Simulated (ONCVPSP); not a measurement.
Plane-wave convergence, ONCV potential for americium

| Quantity | Value |
| --- | --- |
| Element | americium |
| Generator | ONCVPSP 4.0.1 |
| Type | optimised norm-conserving Vanderbilt (ONCV) |
| Functional | LDA (Perdew-Wang 92) |
| Relativity | scalar-relativistic |
| Frozen core | [Xe] 4f14 5d10 |
| Valence charge | 17 |
| Reference configuration | 5f7 6s2 6p6 7s1 (charge +1) |
| Partial waves | 6s+7s: rc 2.05 bohr, ncon 3, nbas 6, qcut 6.1 1/bohr, 2 projectors; 6p: rc 1.70 bohr, ncon 5, nbas 8, qcut 5.3 1/bohr, 1 projector; d scattering state at 0.03 Ha: rc 2.25 bohr, ncon 4, nbas 8, qcut 3.6 1/bohr, 2 projectors, debl 2.6 Ha; 5f: rc 1.25 bohr, ncon 4, nbas 8, qcut 10 1/bohr, 2 projectors, debl 1.4 Ha |
| Local potential | polynomial inside 0.80 bohr (lpopt 4, dvloc0 2 Ha) |
| Core correction | Teter function, fcfact 1.75, rcfact 1.8 |

In the d channel the program set the typed energies aside and used 0.050, 2.650 Ha.

Problem. For each optimised wave give the share of its norm inside rc, the residual kinetic energy above qcut (Ha) and the cutoffs (Ha) for errors of 10, 1, 0.1 and 0.01 mHa per electron.

Solution.

```tsv
wave	norm inside rc	residual KE	10 mHa	1 mHa	0.1 mHa	0.01 mHa
6s	0.922	4.5e-06	10.3	13.1	15.5	17.5
7s	0.062	1.3e-06	8.4	12.1	14.9	16.9
6p	0.516	2.7e-03	11.5	20.3	49.4	60.8
d projector 1	0.118	6.7e-05	3.4	4.9	6.3	26.0
d projector 2	0.134	7.0e-03	6.5	9.8	29.4	53.1
5f	0.542	1.9e-03	43.3	63.2	161.9	189.4
f projector 2	0.110	9.2e-04	40.8	49.7	77.3	156.8
```

The occupied waves need 63 Ha and 162 Ha for 1 and 0.1 mHa. Note: ghosts flagged at negative energy: s at -420.1 eV, p at -264.4 eV; GHOST(+) flagged for d at 7.9 eV. A true bound ghost makes a file unfit for plane-wave use.

Cost: the ONCVPSP run behind this needed 4.2 s of wall time on one thread (processor not recorded).
